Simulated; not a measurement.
`BC(F)BC` → `BBC` + `[CH]F`  (formal loss of a carbene)

Calculated with an electronic-structure code (gas phase, PBE0-D4/def2-TZVP geometries, no zero-point term in ΔE). CBS: MP2 limit from def2 TZ/QZ plus the TZ coupled-cluster correction, frozen cores. This one scheme is used for every species. DFT in def2-TZVPP. One conformer a species, not always the lowest.

```csv
species,B2PLYP energy (Eh)
`BC(F)BC`,-229.83472
`BBC`,-91.29274
`[CH]F`,-138.37873
```

Task: Work out ΔE.

Result: ΔE = (-91.29274) + (-138.37873) − (-229.83472) = 0.16325 Eh = +102.4 kcal/mol. CCSD(T)/CBS gives +102.8 kcal/mol.

Largest T1 diagnostic among the species: 0.018.

The D4 term adds +2.8 kcal/mol with B3LYP and +1.5 kcal/mol with PBE0; it sums over pairs of atoms, weighted by their polarisabilities, and B3LYP, whose exchange is more repulsive, gets the larger term. From PBE to PBE0 (25 % exact exchange), in def2-TZVPP and without D4, ΔE moves by +2.2 kcal/mol. In def2-TZVPP, CCSD(T) changes the Hartree–Fock value by +10.7 kcal/mol (the triples alone add +1.0 kcal/mol) and MP2 changes it by +18.3 kcal/mol.

B3LYP here is the variant with VWN-RPA as its local correlation; programs differ in this.

Wall-clock times of runs on species here (3 to 12 atoms): PBE0-D4/def2-TZVPP single point (3 runs), 0.71 to 2.9 s each on 2 to 4 threads; PBE0-D4/def2-TZVP vibrational analysis (2 runs), 5.5 to 63 s each on 2 threads. The processor was Arm Neoverse V1 (where recorded). Some hosts were shared, so the times are rough. The program was a development build.
